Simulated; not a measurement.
Reactions of H6O2Si2Zn, SMILES `[SiH3][O][Zn][O][SiH3]`.

Calculated with an electronic-structure code (gas phase, PBE0-D4/def2-TZVP geometries, no zero-point term in ΔE). CBS: MP2 limit from def2 TZ/QZ plus the TZ coupled-cluster correction, frozen cores. This one scheme is used for every species. Functionals use def2-TZVPP. Scalar relativity is left out up to krypton. One conformer a species, not always the lowest.

```json
{"reaction": "`[SiH3][O][Zn][O][SiH3]` + CH₃OH → `C[O][Zn][O][SiH3]` + silanol", "CCSD(T)/CBS(def2) (kcal/mol)": "7.8"}
{"reaction": "`[SiH3][O][Zn][O][SiH3]` + H–F → `[F][Zn][O][SiH3]` + silanol", "CCSD(T)/CBS(def2) (kcal/mol)": "-1.1"}
{"reaction": "`[SiH3][O][Zn][O][SiH3]` + dimethylamine → `C[N](C)[Zn][O][SiH3]` + silanol", "CCSD(T)/CBS(def2) (kcal/mol)": "?"}
{"reaction": "`[SiH3][O][Zn][O][SiH3]` + `NN[SiH3]` → `NN([SiH3])[SiH3]` + `[OH][Zn][O][SiH3]`", "CCSD(T)/CBS(def2) (kcal/mol)": "12.2"}
{"reaction": "`[SiH3][O][Zn][O][SiH3]` + `SS` → `[SiH3]SS` + `[OH][Zn][O][SiH3]`", "CCSD(T)/CBS(def2) (kcal/mol)": "11.8"}
{"reaction": "`[SiH3][O][Zn][O][SiH3]` + H₂O → `[OH][Zn][O][SiH3]` + silanol", "CCSD(T)/CBS(def2) (kcal/mol)": "6.0"}
{"reaction": "`[SiH3][O][Zn][O][SiH3]` + dimethylamine → `CN(C)[SiH3]` + `[OH][Zn][O][SiH3]`", "CCSD(T)/CBS(def2) (kcal/mol)": "15.0"}
{"reaction": "`[SiH3][O][Zn][O][SiH3]` + `OCS` → `OCS[SiH3]` + `[OH][Zn][O][SiH3]`", "CCSD(T)/CBS(def2) (kcal/mol)": "10.8"}
{"reaction": "`[SiH3][O][Zn][O][SiH3]` → `[OH][Zn][O][SiH3]` + `[SiH2]`", "CCSD(T)/CBS(def2) (kcal/mol)": "?"}
{"reaction": "`[SiH3][O][Zn][O][SiH3]` + NH₃ → `[NH2][Zn][O][SiH3]` + silanol", "CCSD(T)/CBS(def2) (kcal/mol)": "?"}
```

**Question.** Fill in the missing values. (Best estimate.)

**Answer.** Computed: `[SiH3][O][Zn][O][SiH3]` + dimethylamine → `C[N](C)[Zn][O][SiH3]` + silanol: +13.1 kcal/mol; `[SiH3][O][Zn][O][SiH3]` → `[OH][Zn][O][SiH3]` + `[SiH2]`: +81.8 kcal/mol; `[SiH3][O][Zn][O][SiH3]` + NH₃ → `[NH2][Zn][O][SiH3]` + silanol: +10.4 kcal/mol.

Largest T1 diagnostic: 0.017, for `[F][Zn][O][SiH3]`.

Wall-clock times of runs on species here (2 to 15 atoms): PBE0-D4/def2-TZVPP single point (20 runs), 0.15 to 4.8 s each on 2 to 4 threads, plus one NVIDIA H100 GPU for 3 of the runs; PBE0-D4/def2-TZVP vibrational analysis (20 runs), 0.8 s to 3 min each on 2 to 4 threads, plus one NVIDIA H100 GPU for 3 of the runs. They ran on various AMD EPYC, Arm Neoverse and Intel Xeon processors (where recorded). Some hosts and some GPUs were shared, and the program was a development build.
